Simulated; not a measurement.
`C[O][SbH][CH](C)C` + NH₃ → `C[O][SbH][NH2]` + `CCC`  (ligand exchange at the Sb–C bond)

Calculated with an electronic-structure code (gas phase, PBE0-D4/def2-TZVP geometries, no zero-point term in ΔE). CBS: MP2 limit from def2 TZ/QZ plus the TZ coupled-cluster correction, frozen cores. This one scheme is used for every species. DFT in def2-TZVPP. def2 core potentials past Kr. For Sb outer-core shells are correlated without core-valence functions, which leaves a few kJ/mol of doubt a bond. Each species was taken in one conformer, which may not be the lowest.

```tsv
species	ωB97X-V energy (Eh)
`C[O][SbH][CH](C)C`	-474.51795
NH₃	-56.56247
`C[O][SbH][NH2]`	-411.94337
`CCC`	-119.14877
```

(1) Work out ΔE.

Largest T1 diagnostic among the species: 0.014.

Answers

(1) ΔE = (-411.94337) + (-119.14877) − (-474.51795) − (-56.56247) = -0.01172 Eh = -30.8 kJ/mol. CCSD(T)/CBS gives -21.3 kJ/mol.

The D4 term adds +12.6 kJ/mol with B3LYP and +7.2 kJ/mol with PBE0; it sums over pairs of atoms, weighted by their polarisabilities, and B3LYP, whose exchange is more repulsive, gets the larger term. In def2-TZVPP, CCSD(T) changes the Hartree–Fock value by +25.8 kJ/mol (the triples alone add +3.3 kJ/mol) and MP2 changes it by +29.6 kJ/mol.

B3LYP here is the variant with VWN-RPA as its local correlation; programs differ in this.

Wall-clock times of runs on species here (4 to 17 atoms): PBE0-D4/def2-TZVPP single point (4 runs), 0.46 to 6.5 s each on 2 to 4 threads, plus one NVIDIA H100 GPU for one of the runs; PBE0-D4/def2-TZVP vibrational analysis (2 runs), 7.5 s to 1.7 min each on 2 threads. They ran on AMD EPYC 7R13 or Arm Neoverse V1 (where recorded). Some hosts and some GPUs were shared, so the times are rough. The program was a development build.
